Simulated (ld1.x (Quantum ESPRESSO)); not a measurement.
Scattering properties, PAW potential for fermium (Fm)

```
Element                 : Fm (Z = 100)
Generator               : ld1.x (Quantum ESPRESSO) 7.5
Type                    : PAW
Functional              : PBE
Relativity              : scalar-relativistic
Frozen core             : [Xe] 4f14 5d10
Valence charge          : 22
Reference configuration : 5f12 6s2 6p6 6d0 7s1.5 7p0 (charge +0.5)
Partial waves           : 6s (bound): rcut 2.00, rcutus 2.15 bohr; 7s (bound): rcut 2.00, rcutus 2.15 bohr; 6p (bound): rcut 2.30, rcutus 2.60 bohr; 7p (bound, empty): rcut 2.30, rcutus 2.60 bohr; 6d (bound, empty): rcut 2.95, rcutus 3.75 bohr; 6d channel at 0.75 Ry: rcut 2.95, rcutus 3.75 bohr; 5f (bound): rcut 0.80, rcutus 1.05 bohr; 5f channel at 0.55 Ry: rcut 0.80, rcutus 1.05 bohr
Local potential         : all-electron potential smoothed inside 1.85 bohr (lloc = -1)
Core correction         : Bessel-smoothed model core, default radius (core density twice the valence density)
Augmentation charge     : BESSEL, radius 0.70 bohr
```

The phase is arctan(r·u′/u) with u = r·R(r), unwrapped; energies in Ry, scanned from -7 to 5 Ry. A pole is an energy at which the radial function vanishes at the test radius. The pseudo phase is shifted by a multiple of π to meet the all-electron one at the reference energy, and phase errors are pseudo minus all-electron; the curves can meet again beyond the range given. Levels narrower than the energy grid can be missing from the lists of poles. n/a: not evaluated, since a narrow level or a reset projector energy made the automatic matching unsafe.

```csv
channel,radius (bohr),reference energy (Ry),"poles, all-electron","poles, pseudo",unbroken range about the reference energy with phases within 0.05 rad,phase error 1 Ry above the reference energy (rad)
s,4.06,-0.49,"0.07, 3.63","0.07, 3.64",n/a,n/a
p,4.06,-0.21,"-2.06, 1.05","-2.06, 1.04, 4.54",below 2.1,-0.003
d,4.06,-0.23,"0.05, 2.66","-0.46, 0.02, 1.91",-0.3 to 1.0,-0.000
f,4.06,-0.60,"-0.60, 1.79","-0.60, 1.79",the whole range,+0.000
```

The ghost test of this file was not conclusive. Its overlap operator is not positive definite in a basis up to 400 Ry (lowest eigenvalue p -0.13, d -1.52), so the file is unfit for use: the generalised eigenproblem breaks down once the basis is large enough, and its test numbers describe a broken file.

Phases in the f channel:

| E (Ry) | all-electron | pseudo |
| --- | --- | --- |
| -7.00 | 1.479 | 1.479 |
| -6.48 | 1.476 | 1.476 |
| -5.96 | 1.472 | 1.472 |
| -5.44 | 1.467 | 1.467 |
| -4.92 | 1.462 | 1.462 |
| -4.40 | 1.456 | 1.456 |
| -3.88 | 1.449 | 1.449 |
| -3.36 | 1.440 | 1.440 |
| -2.84 | 1.430 | 1.430 |
| -2.32 | 1.416 | 1.416 |
| -1.80 | 1.398 | 1.398 |
| -1.28 | 1.370 | 1.370 |
| -0.76 | 1.315 | 1.315 |
| -0.24 | -1.883 | -1.883 |
| 0.28 | -2.134 | -2.134 |
| 0.80 | -3.763 | -3.763 |
| 1.32 | -4.557 | -4.557 |
| 1.84 | -4.724 | -4.724 |
| 2.36 | -4.843 | -4.843 |
| 2.88 | -5.103 | -5.103 |
| 3.40 | -7.157 | -7.157 |
| 3.92 | -7.683 | -7.683 |
| 4.44 | -7.790 | -7.790 |
| 4.96 | -7.845 | -7.845 |

The calculation behind this took 2.3 s of wall time on one thread (processor not recorded).
